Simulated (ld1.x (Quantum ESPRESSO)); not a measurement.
## PBEsol RRKJ dataset for Sm, scalar-relativistic all-electron reference.

* Element: Sm
* Generator: ld1.x (Quantum ESPRESSO) 7.5
* Type: norm-conserving RRKJ (Kleinman–Bylander form)
* Functional: PBEsol
* Relativity: scalar-relativistic
* Frozen core: [Kr] 4d10
* Valence charge: 16
* Reference configuration: 4f6 5s2 5p6 5d0 6s2 6p0
* Partial waves: 5s (bound): rc 0.60 bohr; 5d (bound, empty): rc 2.55 bohr; 4f (bound): rc 1.25 bohr; 5p (bound): rc 1.95 bohr
* Local potential: the p channel
* Core correction: none

Occupied shells without a wave of their own: 6s. They enter only through the test configuration that unscreens the potential.

All-electron outer shells of the reference configuration (PBEsol, scalar-relativistic, ld1.x):

| shell | level (eV) | outermost node (bohr) | outermost maximum (bohr) |
| --- | --- | --- | --- |
| 4p | -247.18 | 0.30 | 0.56 |
| 4d | -128.69 | 0.28 | 0.59 |
| 5s | -43.30 | 0.69 | 1.27 |
| 5p | -23.25 | 0.74 | 1.43 |
| 6s | -3.60 | 1.70 | 3.66 |
| 4f | -2.51 | – | 0.61 |
| 5d | -1.70 | 0.84 | 2.17 |
| 6p | -1.19 | 2.06 | 4.94 |

Task: Does the generator finish with these settings?

Result: No. ld1.x (Quantum ESPRESSO) 7.5 stopped with "compute_chi: n is too large": the Bessel-function wave could not be built (negative determinant in compute_phi), and the routine for χ then failed on it. The 5s radius of 0.60 bohr lies inside the outermost node of the all-electron wave at 0.69 bohr.

The calculation behind this lasted 0.6 s of wall time on one thread (processor not recorded).
